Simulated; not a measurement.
Md LXX, 32 electrons, occupied as [Ar] 3d10 4s2 4p2 (the NIST ground configuration).

Method: scalar-relativistic Kohn-Sham, BLYP, spin-polarised, spherical densities, finite nucleus; open shells are filled with parallel spins first (spin-orbit coupling, left out, can overturn this in heavy ions); Fermi nuclear charge, rms radius 5.89 fm (estimated from 0.836 A^(1/3) + 0.57 fm); computed with a radial shooting solver on a logarithmic mesh with Libxc functionals.

Energy parts (eV):
part                       energy
total                  -850045.04
kinetic                1069308.31
electron-nucleus      -2035262.41
Hartree                 126215.18
exchange-correlation    -10306.12

Orbitals (lengths in bohr, moments of r in powers of bohr; r(max) is where P^2 peaks):
orbital  occ.  eigenvalue (eV)    r(max)      <r^2>
1s up       1        -150822.8  0.006776  0.0001987
1s down     1        -150819.3  0.006776  0.0001987
2s up       1        -32908.79   0.04150   0.002920
2s down     1        -32906.77   0.04151   0.002920
2p up       3        -27240.00   0.03654   0.002758
2p down     3        -27237.09   0.03654   0.002759
3s up       1        -11687.29    0.1174    0.01821
3s down     1        -11684.08    0.1174    0.01821
3p up       3        -10123.33    0.1221    0.02007
3p down     3        -10119.71    0.1221    0.02005
3d up       5        -9011.409   0.09984    0.01660
3d down     5        -9008.100   0.09984    0.01659
4s up       1        -5755.186    0.2472    0.06992
4s down     1        -5738.695    0.2470    0.06987
4p up       2        -5169.425    0.2627    0.07859
4p down     0        -5152.505    0.2625    0.07863
4d up       0        -4725.902    0.2567    0.07716
4d down     0        -4709.981    0.2564    0.07717
5s up       0        -3415.258    0.4329     0.1948
5s down     0        -3414.016    0.4343     0.1972

The highest occupied level is 4p up at -5169.4 eV. Spin moment in Bohr magnetons: 2. The electron density at the nucleus is 1.498e+07 e/bohr^3 (large components only).

The calculation behind this needed 0.2 s (wall time) on one thread (processor not recorded).
